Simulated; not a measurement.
Fr4+, configuration [Hg] 6p2 7s1 (not the ground configuration).

All-electron calculation, scalar-relativistic Kohn-Sham, PBE, spin-polarised, spherical densities, point nucleus; open shells are filled with parallel spins first (spin-orbit coupling, left out, can overturn this in heavy ions). Program: a radial shooting solver on a logarithmic mesh with Libxc functionals.

Energy parts (hartree):
part                       energy
total                 -24254.2045
kinetic                27949.6291
electron-nucleus      -60813.0337
Hartree                 9035.6033
exchange-correlation    -426.4032

Orbitals (lengths in bohr, moments of r in powers of bohr; r(90%) holds 90 % of the orbital's charge):
orbital,occ.,eigenvalue (hartree),r(90%),<r>,<r^2>,<r^4>
1s up,1,-3728.822,0.0272,0.01479,0.0003051,2.616e-07
1s down,1,-3728.819,0.0272,0.01479,0.0003051,2.616e-07
2s up,1,-683.5030,0.0969,0.06218,0.004594,0.00003681
2s down,1,-683.5016,0.0969,0.06218,0.004594,0.00003681
2p up,3,-577.7429,0.0934,0.05719,0.004005,0.00003194
2p down,3,-577.7408,0.0934,0.05719,0.004005,0.00003194
3s up,1,-169.8595,0.235,0.1604,0.02945,0.001307
3s down,1,-169.8576,0.235,0.1604,0.02945,0.001307
3p up,3,-140.0673,0.245,0.1635,0.03102,0.001506
3p down,3,-140.0653,0.245,0.1635,0.03102,0.001506
3d up,5,-112.0601,0.230,0.1484,0.02575,0.001158
3d down,5,-112.0582,0.230,0.1484,0.02575,0.001158
4s up,1,-42.36100,0.501,0.3500,0.1382,0.02740
4s down,1,-42.35793,0.501,0.3500,0.1382,0.02739
4p up,3,-32.61403,0.542,0.3751,0.1597,0.03736
4p down,3,-32.61075,0.542,0.3750,0.1597,0.03735
4d up,5,-22.07775,0.580,0.3913,0.1764,0.04833
4d down,5,-22.07408,0.580,0.3913,0.1763,0.04831
4f up,7,-10.64097,0.621,0.3970,0.1862,0.06408
4f down,7,-10.63698,0.621,0.3970,0.1861,0.06403
5s up,1,-9.80528,1.06,0.7491,0.6274,0.5565
5s down,1,-9.79678,1.06,0.7491,0.6272,0.5555
5p up,3,-6.92541,1.21,0.8464,0.8045,0.9351
5p down,3,-6.91621,1.21,0.8455,0.8025,0.9283
5d up,5,-3.75629,1.51,1.026,1.198,2.210
5d down,5,-3.73832,1.49,1.020,1.184,2.147
6s up,1,-2.58172,2.35,1.666,3.087,13.40
6s down,1,-2.51003,2.34,1.656,3.053,13.15
6p up,2,-1.88171,2.81,1.980,4.364,27.00
6p down,0,-1.79994,2.81,1.976,4.353,26.93
6d up,0,-1.14258,3.78,2.646,7.827,88.04
6d down,0,-1.06284,3.78,2.648,7.827,87.84
7s up,1,-1.06534,4.65,3.341,12.36,206.8
7p up,0,-0.84269,5.45,3.916,17.01,391.6

The highest occupied level is 7s up at -28.989 eV. The configuration is held as typed, so some empty levels lie below it. Summed over all electrons, <r^2> = 51.35 bohr^2, which gives a Langevin (diamagnetic) susceptibility term of -40.7 x 10^-6 cm^3/mol. Spin moment in Bohr magnetons: 3. The density falls to 0.001 e/bohr^3 at r = 4.33 bohr.

Time and hardware: the calculation behind this took 0.26 s on one thread (processor not recorded).
